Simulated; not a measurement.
Q: A nucleus of charge 104.8 with 102 electrons, 102 electrons, occupied as [Rn] 5f14 7s2. All-electron calculation, scalar-relativistic Kohn-Sham, r2SCAN, spin-polarised, spherical densities, finite nucleus; meta-GGA in the generalised Kohn-Sham scheme; Fermi nuclear charge, rms radius 5.95 fm (estimated from 0.836 A^(1/3) + 0.57 fm). Program: a radial shooting solver on a logarithmic mesh with Libxc functionals. Some entries of the table are withheld. Estimate them.

orbital  occ.  eigenvalue (eV)  <1/r> (bohr^-1)  <r^2> (bohr^2)
1s          2        -161020.8            159.0       0.0001767
2s          2        -31816.64            37.59        0.002591
2p          6        -24965.90            28.65             (1)
3s          2        -8397.212            13.62         0.01669
3p          6        -6544.045            11.18         0.01909
3d         10        -5251.318            10.17         0.01615
4s          2        -2330.233              (2)         0.07509
4p          6        -1727.243            5.032         0.09153
4d         10        -1232.148            4.522         0.09886
4f         14        -748.0866            4.173         0.09168
5s          2        -580.2156            2.774             (3)
5p          6        -385.3991            2.328          0.3939
5d         10        -211.3847            1.971          0.5213
6s          2        -113.0098            1.203           1.387
6p          6         -65.3981           0.9304           2.180
5f         14         -51.7068            1.462          0.9591
7s          2         -28.3373           0.4791           7.726

A: 
(1) 2p <r^2> (bohr^2): 0.002527
(2) 4s <1/r> (bohr^-1): 5.966
(3) 5s <r^2> (bohr^2): 0.3013

Run time: the run behind this took 0.34 s on one thread (processor not recorded).
